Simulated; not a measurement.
Results of a calculation; reference values are marked as such.
The seaborgium ion Sg+ inside a hard spherical wall (all orbitals vanish at R), configuration held at [Rn] 5f14 6d3 7s2 and not refilled when levels cross. Level of theory: scalar-relativistic Kohn-Sham, PBE, spin-unpolarised, spherical densities, finite nucleus; Fermi nuclear charge, rms radius 5.97 fm (estimated from 0.836 A^(1/3) + 0.57 fm) (a radial shooting solver on a logarithmic mesh with Libxc functionals). Eigenvalues in eV, with the zero of energy where the potential of the charges vanishes at infinity; a dash marks a level that is unbound or too diffuse for the functional's potential to be trusted. A positive occupied level is held by the wall or, in an anion where self-interaction has pushed it up, behind a barrier. The pressure on the wall is -dE/dV.

| R (bohr) | E (hartree) | kinetic (hartree) | e(6p) | e(5f) | e(7s) | e(6d) | e(7p, empty) | e(7d, empty) | pressure (GPa) |
|---|---|---|---|---|---|---|---|---|---|
| free | -40454.1159 | 51249.117 | -49.412 | -38.953 | -14.189 | -11.842 | -6.859 | - | 0 |
| 12 | -40454.1159 | 51249.117 | -49.412 | -38.952 | -14.189 | -11.842 | -6.857 | -1.919 | < 0.0001 |
| 10 | -40454.1159 | 51249.118 | -49.410 | -38.951 | -14.188 | -11.840 | -6.839 | -1.476 | 0.000927 |
| 3.5 | -40453.1181 | 51254.428 | -41.299 | -29.954 | -1.274 | -2.764 | 17.073 | 45.189 | 317 |
| 2.5 | -40447.7823 | 51278.358 | -23.572 | -10.565 | 44.512 | 22.601 | 84.061 | 135.92 | 4970 |
| 2 | -40434.2661 | 51333.891 | 8.790 | 19.105 | 132.04 | 68.829 | 196.65 | 271.99 | 28900 |
| 1.5 | -40374.9640 | 51553.462 | 126.08 | 101.00 | 413.20 | 224.48 | 529.87 | 645.68 | 254000 |

Cost: 7 timed runs behind this needed 0.22 to 0.27 s of wall time each (median 0.25 s), on one thread (processor not recorded).
